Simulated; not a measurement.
A nudged elastic band was laid between two geometries of CH3Cl2Ga + H2 (9 atoms, charge 0, multiplicity 1).

The calculation used an electronic-structure code, RKS r2SCAN/def2-SVP.

```
movable images  : 9
climbing image  : yes
spring          : 5.0 eV/Å²
optimiser       : quadratic models (default)
start path      : through a guess of the saddle point
force threshold : 0.05 eV/Å
iteration limit : 60
end points      : relaxed
```

First end point:

```xyz
9
Properties=species:S:1:pos:R:3
Ga 0.020 0.074 0.378
C 0.023 0.357 2.297
H -0.915 -0.010 2.739
H 0.881 -0.152 2.758
H 0.107 1.436 2.500
Cl 1.826 -0.142 -0.770
Cl -1.774 0.145 -0.810
H -0.659 -2.381 0.519
H 0.061 -2.486 0.742
```

Last end point:

```xyz
9
Properties=species:S:1:pos:R:3
Ga -0.102 -0.752 -0.462
C 0.000 -0.170 2.510
H -0.937 0.400 2.503
H 0.436 -0.172 3.518
H 0.726 0.300 1.829
Cl 1.638 0.398 -0.972
Cl -1.949 0.330 -0.553
H -0.045 -2.278 -0.246
H -0.198 -1.215 2.227
```

Problem. Which bonds break or form, and what moves?

Solution. Bonds broken: Ga1–C2, H8–H9. Bonds formed: Ga1–H8, C2–H9. CH3Cl2Ga + H2 becomes CH4 + Cl2GaH.

Problem. What energy profile does the band end with?

Solution. It converged. The highest image is number 5 of 0 to 10, 39.5 kcal/mol above the first end and 47.5 kcal/mol above the last; the last end lies 8.0 kcal/mol below the first. Beside the main top the profile has a ripple of under 15 meV (maxima at images 1, 5), which may be a very shallow well or noise. Neighbouring images differ by up to 1.4 eV, so the band resolves the path poorly. A vibrational analysis at the climbing image gives one clearly imaginary mode, 1497i cm⁻¹: a first-order saddle point. The orbitals stay closed-shell, which can raise the energy where a bond breaks towards radicals; this wasn't checked here.

```tsv
image	path coordinate (Å)	energy (kcal/mol)	Ga1–C2 (Å)	H8–H9 (Å)	Ga1–H8 (Å)
0	0.00	0.0	1.94	0.76	2.55
1	0.85	0.4	1.94	0.76	2.60
2	1.69	0.1	1.94	0.76	2.57
3	2.53	0.7	1.94	0.76	2.57
4	3.37	6.7	1.96	0.77	2.21
5	4.21	39.5	2.13	1.11	1.74
6	4.65	17.0	2.35	1.52	1.60
7	5.09	-1.4	2.67	1.87	1.55
8	5.53	-6.8	2.90	2.25	1.54
9	5.97	-7.9	3.02	2.57	1.54
10	6.41	-8.0	3.03	2.70	1.54
```

Problem. What is the geometry of the highest image?

Solution. 
```xyz
9
Properties=species:S:1:pos:R:3
Ga -0.094 -0.389 0.096
C -0.035 -0.026 2.192
H -1.026 0.397 2.411
H 0.196 -0.750 2.997
H 0.753 0.742 2.243
Cl 1.680 0.288 -0.891
Cl -2.041 -0.033 -0.718
H 0.077 -2.048 0.582
H 0.059 -1.340 1.442
```

Run time: 5.9 min on 4 threads of Arm Neoverse V1 (shared host), peak memory 0.22 GiB.
